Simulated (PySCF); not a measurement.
## One molecule, a ladder of functionals, a line

Molecule: SMILES B(C#N)(Br)Br, CBBr$_{2}$N.

Structure with atom numbers: `[N:1]#[C:2][B:3]([Br:4])[Br:5]`.

GIAO shieldings (ppm, equivalent atoms averaged) in PySCF 2.14 on the PBE0-D3(BJ)/def2-SVP geometry, basis pcSseg-2, gas phase, non-relativistic:

```tsv
functional	exact exchange (%)	σ(N1)	σ(C2)	σ(Br4/Br5)
BLYP	0	-113.6	46.9	1738.9
BP86	0	-110.9	50.1	1753.4
PBE	0	-111.7	49.5	1752.1
B3LYP	20	-118.8	50.5	1837.9
PBE0	25	-117.5	54.0	1877.1
mPW1PW91	25	-118.7	53.6	1876.9
HF	100	-136.1	67.5	2172.7
```

Q: Fit each shielding as a line in the percentage of exact exchange.

A: σ(N1) = -112.4 − 0.24 x (rms 1.0 ppm); σ(C2) = 48.6 + 0.19 x (rms 1.2 ppm); σ(Br4/Br5) = 1755.3 + 4.25 x (rms 10.8 ppm). The functionals also differ in their semilocal parts, which the line can't hold; Hartree–Fock has no correlation at all.

Q: What does the line predict for BHandHLYP (50 %), and what does the run give?

A: σ(N1): -124.4 predicted, -125.4 computed; σ(C2): 58.1 predicted, 56.0 computed; σ(Br4/Br5): 1967.8 predicted, 1972.9 computed ppm.

Cost: 8 timed runs behind this (inputs of 5 atoms) took 21 to 34 s of wall time each (median 28 s), on one thread of Arm Neoverse V1. For example: HF/pcSseg-2 NMR shielding, 21 s; PBE/pcSseg-2 NMR shielding, 34 s. Each time covers all that its run computed. The hosts were shared, so the times are rough.
